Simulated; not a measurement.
Total energies of C4H12Br2In2 (`[CH3][In-]1([CH3])[Br+][In-]([CH3])([CH3])[Br+]1`).

```xyz
20

C    -2.6938   -1.8261   -0.4623
In   -1.9148    0.0613    0.1513
C    -2.4371    1.9990    0.8710
Br    0.1231   -0.6590    1.8265
In    1.9146   -0.0659   -0.1527
C     2.4609   -1.9969   -0.8723
C     2.6703    1.8295    0.4653
Br   -0.1246    0.6345   -1.8349
H    -3.2371   -2.2971    0.3578
H    -1.8589   -2.4631   -0.7529
H    -3.3645   -1.7020   -1.3134
H    -3.0763    2.5119    0.1515
H    -1.5206    2.5717    1.0093
H    -2.9599    1.9215    1.8249
H     1.5514   -2.5801   -1.0126
H     3.1045   -2.5025   -0.1516
H     2.9848   -1.9131   -1.8251
H     3.3357    1.7121    1.3214
H     1.8272    2.4585    0.7495
H     3.2150    2.3057   -0.3507
```

The species carries charge 0 and has multiplicity 1. Correlated methods include outer-core shells of Br, In, which these sets cover unevenly. Scalar relativity is left out up to krypton. In: def2 effective core potential. The structure was optimised at the PBE0-D4/def2-TZVP level. Basis def2-TZVPP, the Gaussian-basis code of the program.

RPA on PBE orbitals: Hartree–Fock energy of these orbitals -5681.81070 Eh, correlation -2.87902 Eh (frozen core).

```csv
functional,kind,energy without D4 (Eh),D4 term (kJ/mol)
PBE,GGA,-5687.43495,-58.8
HSE06 (plane-wave form),screened hybrid,-5687.64564,-50.1
```

Question: Give the same for LDA (SPW92), revPBE, BLYP, r2SCAN, B97M-V, PBE0, B3LYP, r2SCANh, r2SCAN0, BHLYP, CAM-B3LYP, LC-ωPBE, ωB97X-V, ωB97M-V, B2PLYP, PBE-QIDH. (Best estimate.)

Answer: The calculation gave: 
| functional | kind | energy without D4 (Eh) | D4 term (kJ/mol) |
| --- | --- | --- | --- |
| LDA (SPW92) | LDA | -5679.15679 | – |
| revPBE | GGA | -5688.04313 | -131.2 |
| BLYP | GGA | -5688.29006 | -118.3 |
| r2SCAN | meta-GGA | -5688.46432 | -15.7 |
| B97M-V | meta-GGA with VV10 | -5687.53371 | – |
| PBE0 | global hybrid, 25 % exact exchange | -5687.65003 | -52.2 |
| B3LYP | global hybrid, 20 % | -5688.64628 | -94.7 |
| r2SCANh | meta-GGA hybrid, 10 % | -5688.43063 | -17.4 |
| r2SCAN0 | meta-GGA hybrid, 25 % | -5688.38291 | -19.3 |
| BHLYP | global hybrid, 50 % | -5688.16106 | -90.3 |
| CAM-B3LYP | range-separated hybrid | -5688.55190 | -55.5 |
| LC-ωPBE | long-range corrected hybrid | -5687.70294 | – |
| ωB97X-V | range-separated hybrid GGA with VV10 | -5687.89706 | – |
| ωB97M-V | range-separated hybrid meta-GGA with VV10 | -5687.95606 | – |
| B2PLYP | double hybrid | -5687.09518 | – |
| PBE-QIDH | double hybrid | -5686.61453 | – |

B3LYP takes the VWN-RPA correlation (the form of Gaussian; ORCA's B3LYP/G). HSE06 is the plane-wave form, built on full-range PBE exchange. The double hybrids freeze the cores in their second-order part.

LC-ωPBE has ω = 0.4 bohr⁻¹.

Wall times of runs on this molecule (20 atoms): PBE0-D4/def2-TZVPP single point, 12 s; LC-wPBE/def2-TZVPP single point, 13 s; wB97X-V/def2-TZVPP single point, 15 s; wB97M-V/def2-TZVPP single point, 20 s; B97M-V/def2-TZVPP single point, 32 s; PBE0-D4/def2-TZVP relaxation, 55 s. They ran on one NVIDIA H100 GPU, with 4 threads (processor not recorded). Some GPUs were shared with other jobs. The program was a development build.
